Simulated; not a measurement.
A series at Ge: from `[CH3][GeH]([CH3])[CH3]`, ligands are replaced one by one, each step taking up H₂ and setting free CH₄; n counts the steps. PBE0-D4/def2-TZVP geometries.

CBS adds triple-zeta CCSD(T) − MP2 to the MP2 limit, frozen cores; atoms without spin–orbit coupling. Outer-core shells of Ge are correlated without core-valence functions. Scalar relativity is left out up to krypton. Spin–orbit coupling is left out.

| n | molecule | atomization energy, CCSD(T)/CBS (kJ/mol) |
| --- | --- | --- |
| 0 | `[CH3][GeH]([CH3])[CH3]` | ? |
| 1 | `[CH3][GeH2][CH3]` | 3775.1 |
| 2 | `[CH3][GeH3]` | 2512.7 |
| 3 | GeH₄ | 1251.4 |

Task: By hand: fit a straight line y = ȳ + b (n − n̄) to the 3 given rows and predict n = 0.

Result: n̄ = 2.000, ȳ = 2513.07; Σ(n − n̄)(y − ȳ) = -2523.70, Σ(n − n̄)² = 2.000, so b = -1261.85 kJ/mol a step. Prediction: 2513.07 + (-1261.85) × (-2.000) = 5036.8 kJ/mol.

Task: By hand: compare with the computed value, 5038.7 kJ/mol, and give the steps along the whole series.

Result: The line misses by 1.9 kJ/mol (computed minus predicted). Steps: -1263.6, -1262.4, -1261.3 kJ/mol.

The steps differ by at most 2.3 kJ/mol, 0.2 % of a mean step, so the ligands' effects nearly add and a line is close. The miss is 0.1 % of the series' range. The energies themselves are unsure by some kJ/mol a bond, though much of that is common to the series.

Wall times of runs on species here (5 to 14 atoms): PBE0-D4/def2-TZVP relaxation (4 runs), 2.5 to 19 s each; PBE0-D4/def2-TZVP vibrational analysis (4 runs), 17 s to 4.2 min each. They ran on 2 to 4 threads of Intel Xeon Platinum 8488C (where recorded). Some hosts were shared with other jobs. The program was a development build.
